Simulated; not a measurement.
Sg-, configuration [Rn] 5f14 6d5 7s2.

All-electron calculation, scalar-relativistic Kohn-Sham, PBE, spin-polarised, spherical densities, finite nucleus; open shells are filled with parallel spins first (spin-orbit coupling, left out, can overturn this in heavy ions); Fermi nuclear charge, rms radius 5.97 fm (estimated from 0.836 A^(1/3) + 0.57 fm); hard spherical wall at 8 bohr. Program: a radial shooting solver on a logarithmic mesh with Libxc functionals.

Energy parts (hartree):
| part | energy |
|---|---|
| total | -40454.4882 |
| kinetic | 51249.3774 |
| electron-nucleus | -105797.1835 |
| Hartree | 14707.8541 |
| exchange-correlation | -614.5362 |

Orbitals (lengths in bohr, moments of r in powers of bohr; <r^-3> diverges for s and p1/2; r(max) is where P^2 peaks):
orbital  occ.  eigenvalue (hartree)       <r^4>   <r^-3>    r(max)   <1/r>
1s down     1             -6089.073   8.798e-08        -  0.006076   163.2
1s up       1             -6089.072   8.798e-08        -  0.006076   163.2
2s up       1             -1206.708  0.00001112        -   0.03813   38.56
2s down     1             -1206.705  0.00001112        -   0.03813   38.56
2p up       3             -940.5571  0.00001216    89220   0.03432   29.09
2p down     3             -940.5545  0.00001216    89220   0.03432   29.09
3s up       1             -317.8713   0.0003926        -    0.1094   13.93
3s down     1             -317.8706   0.0003926        -    0.1094   13.93
3p up       3             -246.2007   0.0005380    22920    0.1161   11.35
3p down     3             -246.1999   0.0005379    22920    0.1161   11.35
3d up       5             -197.3909   0.0004271     2179   0.09577   10.31
3d down     5             -197.3891   0.0004271     2179   0.09577   10.31
4s up       1             -87.45575    0.007439        -    0.2424   6.108
4s down     1             -87.45359    0.007439        -    0.2424   6.108
4p up       3             -64.19951     0.01138     6482    0.2667   5.115
4p down     3             -64.19757     0.01138     6482    0.2667   5.115
4d up       5             -45.59772     0.01387    576.2    0.2692   4.596
4d down     5             -45.59537     0.01387    576.2    0.2692   4.597
4f up       7             -27.53707     0.01323    134.5    0.2283   4.250
4f down     7             -27.53489     0.01322    134.5    0.2283   4.250
5s up       1             -20.95890      0.1138        -    0.4875   2.864
5s down     1             -20.95351      0.1138        -    0.4875   2.864
5p up       3             -13.36130      0.2006     1761    0.5516   2.389
5p down     3             -13.35688      0.2006     1760    0.5517   2.389
5d up       5              -6.79145      0.3663    134.5    0.6103   2.023
5d down     5              -6.78728      0.3651    134.5    0.6104   2.023
6s up       1              -3.02733       2.460        -    0.9989   1.240
6s down     1              -2.99831       2.395        -    0.9966   1.248
6p up       3              -1.20009       6.976    286.2     1.222  0.9409
6p down     3              -1.13949       6.688    295.8     1.214  0.9529
5f up       7              -0.78594       1.519    19.63    0.7034   1.516
5f down     7              -0.77135       1.433    19.85    0.7029   1.525
7s up       1              -0.02837       183.8        -     2.597  0.4024
7s down     1               0.04447       231.9        -     2.682  0.3790
6d up       5               0.10580       115.8    7.591     1.784  0.5203
7p up       0               0.16966       537.8    16.74     4.078  0.2735
6d down     0               0.18656       169.0    6.917     1.773  0.4910
7p down     0               0.21233       610.8    12.88     4.400  0.2577
7d up       0               0.36307       917.4    2.934     5.582  0.2801
7d down     0               0.39822       910.5    3.670     5.703  0.3037
6f up       0               0.42168       932.3  0.06261     5.441  0.2066
6f down     0               0.45030       987.9  0.04368     5.554  0.2005

The highest occupied level is 6d up at 2.879 eV. The pressure on the wall is 0.623 GPa. The electron density at the nucleus is 2.341e+07 e/bohr^3 (large components only). Summed over all electrons, <r^2> = 100.8 bohr^2, which gives a Langevin (diamagnetic) susceptibility term of -79.8 x 10^-6 cm^3/mol. Spin moment in Bohr magnetons: 5. The density falls to 0.001 e/bohr^3 at r = 5.22 bohr.

The calculation behind this needed 0.5 s of wall time on one thread (processor not recorded).
